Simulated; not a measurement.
One change: `CN(C)CF` becomes `CN(C)[SiH3]`.

PBE0-D4/def2-TZVP geometries, multiplicity 1. Each molecule was computed in one conformer, which needn't be the lowest.

| property | `CN(C)CF` |
| --- | --- |
| HOMO–LUMO gap (PBE0/def2-TZVPP) / eV | 8.04 |
| HOMO energy (PBE0/def2-TZVPP) / eV | -6.81 |
| ideal-gas entropy at 298 K and 1 bar (rigid rotor, harmonic PBE0-D4/def2-TZVP) / J/(mol·K) | 320 |
| LUMO energy (ωB97M-V/def2-TZVPP) / eV | 2.69 |
| HOMO energy (ωB97M-V/def2-TZVPP) / eV | -9.15 |
| LUMO energy (PBE/def2-TZVPP) / eV | 0.42 |

(1) Give the same properties after the change, and the shifts. (Best estimate.)

Results:

(1) Computed: 
```
                                                                                  property  `CN(C)[SiH3]`  shift
                                                      HOMO–LUMO gap (PBE0/def2-TZVPP) / eV           6.96  -1.08
                                                        HOMO energy (PBE0/def2-TZVPP) / eV          -6.39   0.42
ideal-gas entropy at 298 K and 1 bar (rigid rotor, harmonic PBE0-D4/def2-TZVP) / J/(mol·K)            328      8
                                                     LUMO energy (ωB97M-V/def2-TZVPP) / eV           2.16  -0.53
                                                     HOMO energy (ωB97M-V/def2-TZVPP) / eV          -8.69   0.46
                                                         LUMO energy (PBE/def2-TZVPP) / eV          -0.28  -0.70
```

With PBE0 the HOMO rises by 0.42 eV and the LUMO falls by 0.68 eV, so the gap narrows by about 1.10 eV. PBE moves the HOMO by 0.34 eV and ωB97M-V by 0.46 eV.

Positive LUMOs are unbound, so they and the gaps depend on the basis.

Wall-clock times of runs on species here (13 atoms): PBE0-D4/def2-TZVPP single point (2 runs), 2.2 to 2.3 s each; B97M-V/def2-TZVPP single point (2 runs), 4.3 to 8 s each; wB97M-V/def2-TZVPP single point (2 runs), 6.5 to 9 s each; PBE0-D4/def2-TZVP relaxation (2 runs), 14 to 17 s each; PBE0-D4/def2-TZVP vibrational analysis (2 runs), 97 s to 2.2 min each. They ran on 4 threads of Arm Neoverse V2 or Intel Xeon Platinum 8581C. The hosts were shared, and the program was a development build.
